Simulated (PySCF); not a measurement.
GaCl, SMILES [Cl][Ga] (connectivity only; charge and spin as stated), neutral, multiplicity 1. Heavy atoms are numbered as in [Ga:1][Cl:2].

The structure is a stationary point at PBE-D3(BJ)/def2-TZVP.

Calculation: CAM-B3LYP/def2-TZVPD in PySCF.

Mulliken values depend strongly on the basis, most of all with diffuse functions as here. ESP charges are fitted to the potential on shells at 1.4 to 2.0 van der Waals radii. Atomic charges (e), one atom of each kind:

```csv
atom,IAO,meta-Löwdin,Mulliken,ESP fit
Ga1,___,0.36,0.35,0.27
Cl2,___,-0.36,-0.35,-0.27
```

Problem. What belongs in the gaps? (An estimate is asked for; the answer gives what the named calculation found.)

Solution. 
- Ga1, IAO: 0.38
- Cl2, IAO: -0.38
